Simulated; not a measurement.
Values are calculated unless marked as measured or tabulated.
All-electron atom: Mc I in [Rn] 5f14 6d10 7s2 7p3 (a chosen configuration; the ground configuration is not known).

Code: a radial shooting solver on a logarithmic mesh with Libxc functionals. Model: non-relativistic Kohn-Sham, RPBE, spin-polarised, spherical densities, point nucleus; open shells are filled with parallel spins first (spin-orbit coupling, left out, can overturn this in heavy ions); relativity is left out, which matters for an element this heavy.

Energy parts (eV):
| part | energy |
|---|---|
| total | -1186145.84 |
| kinetic | 1185958.47 |
| electron-nucleus | -2808884.12 |
| Hartree | 453824.42 |
| exchange-correlation | -17044.61 |

Orbitals (lengths in bohr, moments of r in powers of bohr; <r^-3> diverges for s and p1/2):
| orbital | occ. | eigenvalue (eV) | <r^4> | <r^-3> |
|---|---|---|---|---|
| 1s up | 1 | -159671.8 | 1.332e-07 | - |
| 1s down | 1 | -159671.8 | 1.332e-07 | - |
| 2s up | 1 | -28993.01 | 0.00002012 | - |
| 2s down | 1 | -28993.01 | 0.00002012 | - |
| 2p up | 3 | -28252.57 | 0.00001232 | 56420 |
| 2p down | 3 | -28252.55 | 0.00001232 | 56420 |
| 3s up | 1 | -7892.875 | 0.0006045 | - |
| 3s down | 1 | -7892.866 | 0.0006045 | - |
| 3p up | 3 | -7512.800 | 0.0005131 | 13380 |
| 3p down | 3 | -7512.787 | 0.0005131 | 13380 |
| 3d up | 5 | -6802.530 | 0.0003131 | 2492 |
| 3d down | 5 | -6802.519 | 0.0003131 | 2492 |
| 4s up | 1 | -2270.254 | 0.009987 | - |
| 4s down | 1 | -2270.239 | 0.009987 | - |
| 4p up | 3 | -2081.382 | 0.009825 | 3840 |
| 4p down | 3 | -2081.364 | 0.009824 | 3840 |
| 4d up | 5 | -1726.037 | 0.009165 | 675.5 |
| 4d down | 5 | -1726.020 | 0.009165 | 675.5 |
| 4f up | 7 | -1224.437 | 0.007178 | 193.8 |
| 4f down | 7 | -1224.422 | 0.007178 | 193.8 |
| 5s up | 1 | -578.6137 | 0.1365 | - |
| 5s down | 1 | -578.5841 | 0.1365 | - |
| 5p up | 3 | -494.5253 | 0.1513 | 1107 |
| 5p down | 3 | -494.4937 | 0.1513 | 1107 |
| 5d up | 5 | -340.9338 | 0.1915 | 176.3 |
| 5d down | 5 | -340.8975 | 0.1915 | 176.3 |
| 5f up | 7 | -141.6838 | 0.3337 | 39.89 |
| 5f down | 7 | -141.6356 | 0.3336 | 39.90 |
| 6s up | 1 | -104.8475 | 2.398 | - |
| 6s down | 1 | -104.7683 | 2.393 | - |
| 6p up | 3 | -75.5403 | 3.269 | 234.2 |
| 6p down | 3 | -75.4590 | 3.246 | 234.3 |
| 6d up | 5 | -28.1543 | 8.367 | 26.74 |
| 6d down | 5 | -27.9390 | 7.954 | 27.06 |
| 7s up | 1 | -10.6549 | 106.2 | - |
| 7s down | 1 | -9.0004 | 108.4 | - |
| 7p up | 3 | -5.0740 | 259.6 | 20.54 |
| 7p down | 0 | -3.3730 | 326.7 | 19.96 |

The highest occupied level is 7p up at -5.074 eV. Summed over all electrons, <r^2> = 104.8 bohr^2, which gives a Langevin (diamagnetic) susceptibility term of -83 x 10^-6 cm^3/mol. Virial ratio -V/T = 2.00016. The electron density at the nucleus is 1.106e+06 e/bohr^3. The spin density at the nucleus is -2.061 e/bohr^3 (1s -0.085, 2s 0.012, 3s 0.023, 4s 0.004, 5s 0.010, 6s 0.141, 7s -2.167).

Cost: the run behind this took 0.26 s of wall time on one thread of Arm Neoverse V2. The host was shared, so the time is rough.
